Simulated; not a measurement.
Results of a calculation; reference values are marked as such.
Initial-state core-level shifts of the thorium ion Th+ when its valence configuration changes from [Rn] 6d1 7s2. Code: a radial shooting solver on a logarithmic mesh with Libxc functionals. Model: Dirac Kohn-Sham, PBEsol, spin-unpolarised, spherical densities, finite nucleus; open shells fill j = l - 1/2 first; Fermi nuclear charge, rms radius 5.7848 fm. Shifts are changes of the shell-averaged eigenvalues in eV (positive: less bound); the change of the density at the nucleus, which sets a Mossbauer isomer shift, is in e/bohr^3, on a base of 5.21e+06.

valence               2p       4d       5d      6s  density at nucleus
6d2 7s1           +1.673   +1.646   +1.626  +1.545              -193.5
5f2 6d1          +10.377  +10.884  +10.182  +7.605              -496.3
5f1 7s2           +4.442   +4.751   +4.287  +2.781              -108.9
5f1 6d1 7s1       +5.919   +6.201   +5.740  +4.207              -283.8
5f1.5 6d1 7p0.5   +7.927   +8.330   +7.723  +5.591              -463.7
5f1 6d1 7p1       +4.994   +5.272   +4.817  +3.280              -420.3
6d2 7p1           +0.746   +0.711   +0.703  +0.633              -341.3
6d1 7s1 7p1       -0.925   -0.931   -0.917  -0.899              -151.3
6d1 7p2           -1.824   -1.837   -1.808  -1.770              -307.9

Time and hardware: 10 timed runs behind this took 0.19 to 0.22 s of wall time each (median 0.2 s), on one thread (processor not recorded).
